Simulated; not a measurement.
Relaxation of SbTe3 (start arrangement: centred triangle, atoms in the order Te-Sb-Te-Te). Method: PBE0-D3(BJ)/def2-TZVP with def2 ECPs, unrestricted.

Input:
```yaml
crystal:
  periodic: [false, false, false]
  atoms:
    - { symbol: Te, position_ang: [0.0, 0.0, 0.0] }
    - { symbol: Sb, position_ang: [2.7623, 0.0, 0.0] }
    - { symbol: Te, position_ang: [-1.3811, 2.3922, 0.0] }
    - { symbol: Te, position_ang: [-1.3811, -2.3922, 0.0] }
basis:
  gaussian: { orbitals: def2-TZVP }
hamiltonian:
  xc: pbe0
  dispersion: d3bj
magnetization:
  spin_polarized: true
  initial_magnetization: 1
relax:
  f_tol: 0.004
  max_steps: 150
  escape_saddle: false
```

Output:

```
[...]
integrals: 0.16 GiB planned
1755 factors; their error is unknown
mean field: 2.26 GiB planned
mean field evaluation 1: about -28415.4783 eV, gradient 1.6e1 eV
mean field evaluation 2: about -28357.1966 eV, gradient 7.3e1 eV
mean field evaluation 4: about -28418.2313 eV, gradient 2.2e0 eV
mean field evaluation 8: about -28418.3047 eV, gradient 4.6e-1 eV
mean field evaluation 16: about -28419.0599 eV, gradient 4.7e-3 eV
mean field evaluation 32: about -28418.5716 eV, gradient 1.3e-1 eV
mean field evaluation 64: about -28418.7144 eV, gradient 2.7e0 eV
mean field -28419.05993194 eV, -1044.3811893681 hartree, gradient 1.0e-5 eV, S^2 1.378696; 12 other end points of the search recorded, 0 dependent functions left out
the calculation of the forces begins
reference -28419.05996162 eV, -1044.3811904589 hartree; 48, 47 occupied and 152, 153 virtual orbitals, 1755 factors
relax step   1: F+E_penalty+E_count = -28419.29926711 eV  Δ(F+E_penalty+E_count) = +0.000e0 eV  max|allowed force component| = 1.197e0 eV/Å  Δτ_max = 0.0000 Å  (434 SCF iters, accepted)
these checks for a lower state are left out or cut short: starts, cluster_reference, orbital_swaps, neighbouring_geometries, increment
integrals: 0.16 GiB planned
1755 factors; their error is unknown
mean field: 2.26 GiB planned
mean field evaluation 96: about -28419.3299 eV, gradient 7.4e-6 eV
mean field -28419.32994017 eV, -1044.3911119874 hartree, gradient 6.9e-6 eV, S^2 1.201733; 1 other end points of the search recorded, 0 dependent functions left out
the calculation of the forces begins
reference -28419.32996865 eV, -1044.3911130342 hartree; 48, 47 occupied and 152, 153 virtual orbitals, 1755 factors
relax step   2: F+E_penalty+E_count = -28419.58850007 eV  Δ(F+E_penalty+E_count) = -2.892e-1 eV  max|allowed force component| = 5.120e-1 eV/Å  Δτ_max = 0.1846 Å  (76 SCF iters, accepted)
these checks for a lower state are left out or cut short: starts, cluster_reference, orbital_swaps, neighbouring_geometries, increment
integrals: 0.16 GiB planned
1755 factors; their error is unknown
mean field: 2.25 GiB planned
mean field -28419.35398806 eV, -1044.3919957313 hartree, gradient 1.8e-5 eV, S^2 1.236242; 0 other end points of the search recorded, 0 dependent functions left out
the calculation of the forces begins
reference -28419.35401683 eV, -1044.3919967884 hartree; 48, 47 occupied and 152, 153 virtual orbitals, 1755 factors
relax step   3: F+E_penalty+E_count = -28419.60795060 eV  Δ(F+E_penalty+E_count) = -1.945e-2 eV  max|allowed force component| = 1.735e-1 eV/Å  Δτ_max = 0.0462 Å  (57 SCF iters, accepted)
these checks for a lower state are left out or cut short: starts, cluster_reference, orbital_swaps, neighbouring_geometries, increment
integrals: 0.16 GiB planned
1755 factors; their error is unknown
mean field: 2.25 GiB planned
mean field -28419.35608222 eV, -1044.3920726900 hartree, gradient 3.7e-5 eV, S^2 1.224831; 0 other end points of the search recorded, 0 dependent functions left out
the calculation of the forces begins
reference -28419.35611091 eV, -1044.3920737444 hartree; 48, 47 occupied and 152, 153 virtual orbitals, 1755 factors
relax step   4: F+E_penalty+E_count = -28419.61127745 eV  Δ(F+E_penalty+E_count) = -3.327e-3 eV  max|allowed force component| = 1.635e-2 eV/Å  Δτ_max = 0.0133 Å  (51 SCF iters, accepted)
these checks for a lower state are left out or cut short: starts, cluster_reference, orbital_swaps, neighbouring_geometries, increment
integrals: 0.16 GiB planned
1755 factors; their error is unknown
mean field: 2.25 GiB planned
mean field evaluation 128: about -28419.3560 eV, gradient 1.2e-5 eV
mean field -28419.35599875 eV, -1044.3920696228 hartree, gradient 1.3e-5 eV, S^2 1.222247; 0 other end points of the search recorded, 0 dependent functions left out
the calculation of the forces begins
reference -28419.35602744 eV, -1044.3920706770 hartree; 48, 47 occupied and 152, 153 virtual orbitals, 1755 factors
relax step   5: F+E_penalty+E_count = -28419.61127886 eV  Δ(F+E_penalty+E_count) = -1.411e-6 eV  max|allowed force component| = 9.552e-3 eV/Å  Δτ_max = 0.0050 Å  (52 SCF iters, accepted)
these checks for a lower state are left out or cut short: starts, cluster_reference, orbital_swaps, neighbouring_geometries, increment
integrals: 0.16 GiB planned
1755 factors; their error is unknown
mean field: 2.25 GiB planned
mean field -28419.35600141 eV, -1044.3920697204 hartree, gradient 1.8e-5 eV, S^2 1.223490; 0 other end points of the search recorded, 0 dependent functions left out
the calculation of the forces begins
reference -28419.35603010 eV, -1044.3920707746 hartree; 48, 47 occupied and 152, 153 virtual orbitals, 1755 factors
relax step   6: F+E_penalty+E_count = -28419.61130502 eV  Δ(F+E_penalty+E_count) = -2.616e-5 eV  max|allowed force component| = 3.692e-4 eV/Å  Δτ_max = 0.0033 Å  (52 SCF iters, accepted)
integrals: 0.16 GiB planned
1755 factors; their error is unknown
mean field: 2.25 GiB planned
mean field evaluation 160: about -28418.3049 eV, gradient 5.0e0 eV
mean field evaluation 192: about -28419.2783 eV, gradient 6.0e-1 eV
mean field -28419.35600141 eV, -1044.3920697204 hartree, gradient 1.6e-5 eV, S^2 1.223490; 11 other end points of the search recorded, 0 dependent functions left out
the calculation of the forces begins
reference -28419.35603010 eV, -1044.3920707746 hartree; 48, 47 occupied and 152, 153 virtual orbitals, 1755 factors
Total energy: -28419.61133370 eV, -1044.4014530091 hartree
Atom 0 at    -0.074496     0.000000     0.000000 Å, force    -0.000369     0.000000     0.000000 eV/Å
Atom 1 at     2.603539    -0.000000    -0.000000 Å, force    -0.000015    -0.000000    -0.000000 eV/Å
Atom 2 at    -1.264471     2.308316    -0.000000 Å, force     0.000192     0.000168    -0.000000 eV/Å
Atom 3 at    -1.264471    -2.308316    -0.000000 Å, force     0.000192    -0.000168     0.000000 eV/Å
Dipole moment:     0.648159     0.000000     0.000000 e Å
```

Vibrations at the relaxed geometry, end of the output:

```
integrals: 0.16 GiB planned
1755 factors; their error is unknown
mean field: 2.25 GiB planned
mean field -28419.35592862 eV, -1044.3920670456 hartree, gradient 2.2e-6 eV, S^2 1.222879; 0 other end points of the search recorded, 0 dependent functions left out
the calculation of the forces begins
reference -28419.35595731 eV, -1044.3920680996 hartree; 48, 47 occupied and 152, 153 virtual orbitals, 1755 factors
WARN: phonons: modes at or below zero, which the zero-point energy, F, S and C_V leave out: 1, the lowest at -29.48 cm⁻¹ …
Total energy: -28419.61133370 eV, -1044.4014530091 hartree
Atom 0 at    -0.074496     0.000000     0.000000 Å, force    -0.000369    -0.000000     0.000000 eV/Å
Atom 1 at     2.603539     0.000000     0.000000 Å, force    -0.000014     0.000000    -0.000000 eV/Å
Atom 2 at    -1.264471     2.308316     0.000000 Å, force     0.000191     0.000167     0.000000 eV/Å
Atom 3 at    -1.264471    -2.308316     0.000000 Å, force     0.000191    -0.000167    -0.000000 eV/Å
Dipole moment:     0.648160     0.000000     0.000000 e Å
Vibrations: -29.48 33.08 53.94 150.54 225.14 250.87 cm⁻¹, zero-point energy 0.044235 eV
```

Outcome: the network of the start is kept, and the end is planar, 3 bonds (1 Sb with 1 neighbour, 2 Te with 1 neighbour, 1 Te with 3 neighbours); not proven a minimum (small imaginary mode left: 29i cm⁻¹). <S²> is 1.22 against 0.75 for a pure state, so the energy is that of a mixture of spin states. Spin–orbit coupling is left out, which matters for heavy atoms. The multiplicity was held at 2; other spin states were not compared, and one may lie lower. Another start of this set ends 2.33 eV lower at this level ([Sb]1[Te][Te][Te]1; C2v). Bonds are judged by distance (1.2 times the sum of covalent radii, 1.32 for bridging hydrogen, 1.5 where pieces are held stiffly; atoms across a flat four-ring of two O, N, S or halogen bridges, and doubly bridged s-block atoms, are not joined).
